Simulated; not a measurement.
Question: Species: Ts I. Configuration: [Rn] 5f14 6d10 7s1 7p6 (a chosen configuration; the ground configuration is not known). Method: scalar-relativistic Kohn-Sham, PW91, spin-polarised, spherical densities, point nucleus; open shells are filled with parallel spins first (spin-orbit coupling, left out, can overturn this in heavy ions); computed with a radial shooting solver on a logarithmic mesh with Libxc functionals. Some entries of the table are withheld. Estimate them.

| orbital | occ. | eigenvalue (Ry) | <r> (bohr) |
|---|---|---|---|
| 1s up | 1 | -16190.17 | 0.008819 |
| 1s down | 1 | -16190.17 | 0.008819 |
| 2s up | 1 | -3378.916 | 0.03726 |
| 2s down | 1 | -3378.915 | 0.03726 |
| 2p up | 3 | -2411.580 | 0.03921 |
| 2p down | 3 | -2411.579 | 0.03921 |
| 3s up | 1 | -915.2499 | 0.09828 |
| 3s down | 1 | -915.2484 | 0.09828 |
| 3p up | 3 | -659.6970 | 0.1105 |
| 3p down | 3 | -659.6956 | 0.1105 |
| 3d up | 5 | -526.3086 | 0.1026 |
| 3d down | 5 | -526.3072 | 0.1026 |
| 4s up | 1 | -268.3628 | 0.2099 |
| 4s down | 1 | -268.3609 | 0.2099 |
| 4p up | 3 | -186.2225 | 0.2416 |
| 4p down | 3 | -186.2203 | 0.2416 |
| 4d up | 5 | -135.5983 | 0.2500 |
| 4d down | 5 | -135.5959 | 0.2500 |
| 4f up | 7 | -90.40704 | 0.2362 |
| 4f down | 7 | -90.40480 | 0.2362 |
| 5s up | 1 | -73.71932 | 0.4111 |
| 5s down | 1 | -73.71636 | 0.4110 |
| 5p up | 3 | -46.16188 | 0.4854 |
| 5p down | 3 | -46.15848 | 0.4854 |
| 5d up | 5 | -27.38532 | 0.5441 |
| 5d down | 5 | -27.38086 | 0.5441 |
| 6s up | 1 | -15.62403 | 0.8147 |
| 6s down | 1 | -15.61736 | 0.8146 |
| 5f up | 7 | -10.45572 | 0.6254 |
| 5f down | 7 | -10.45038 | 0.6253 |
| 6p up | 3 | -7.73755 | 1.024 |
| 6p down | 3 | -7.72477 | 1.023 |
| 6d up | 5 | (1) | 1.344 |
| 6d down | 5 | (2) | 1.340 |
| 7s up | 1 | -1.99099 | (3) |
| 7s down | 0 | -1.94112 | (4) |
| 7p up | 3 | -0.52232 | 2.753 |
| 7p down | 3 | -0.49633 | 2.797 |

Answer: 
(1) 6d up eigenvalue (Ry): -2.44694
(2) 6d down eigenvalue (Ry): -2.41506
(3) 7s up <r> (bohr): 1.829
(4) 7s down <r> (bohr): 1.834

Timing: the run behind this took 0.34 s of wall time on one thread (processor not recorded).
